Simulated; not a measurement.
Vertical singlet–triplet gap (eV) of eight silicon and germanium compounds: PBE beside CAM-B3LYP, computed with an electronic-structure code for isolated molecules in the bases named; differences from unrounded values. The eight are the first of their class met in an unordered collection, after screening for sound electronic states; none was chosen by its value. Functionals give these values as differences of separate SCF runs (ΔSCF), EOM-CCSD as a root; each molecule has one DFT geometry for both levels.

```json
[
 {"molecule": "C5H12Si, SMILES C[C@@H]1C[C@@]1(C)[SiH3]", "basis": "def2-SVPD", "CAM-B3LYP": "7.26", "PBE": "6.43", "difference": "-0.83"},
 {"molecule": "F3H3Si2, SMILES F[Si](F)(F)[SiH3]", "basis": "def2-SVPD", "CAM-B3LYP": "7.04", "PBE": "6.46", "difference": "-0.58"},
 {"molecule": "C4H10Si2, SMILES C=C[Si@H]1CC[SiH2]1", "basis": "def2-SVPD", "CAM-B3LYP": "4.09", "PBE": "3.98", "difference": "-0.11"},
 {"molecule": "C4H11NSi, SMILES C/C=C/[Si@H](C)N", "basis": "def2-SVPD", "CAM-B3LYP": "4.20", "PBE": "4.23", "difference": "0.03"},
 {"molecule": "CH10FNSi3, SMILES F[SiH2]C[SiH2]N[SiH3]", "basis": "def2-SVPD", "CAM-B3LYP": "5.98", "PBE": "5.21", "difference": "-0.76"},
 {"molecule": "C2H7ClOSi2, SMILES C=C([Si@@H](Cl)O)[SiH3]", "basis": "def2-SVPD", "CAM-B3LYP": "4.07", "PBE": "4.10", "difference": "0.03"},
 {"molecule": "CH₉N₃Si, SMILES NC[SiH](N)N", "basis": "def2-TZVPD", "CAM-B3LYP": "5.42", "PBE": "4.62", "difference": "-0.80"},
 {"molecule": "CH4F2OSi, SMILES CO[SiH](F)F", "basis": "def2-SVPD", "CAM-B3LYP": "8.37", "PBE": "7.70", "difference": "-0.67"}
]
```

PBE lies below CAM-B3LYP in 6 and above it in 2 of the eight; the mean signed difference is -0.46 and the largest -0.83 eV.
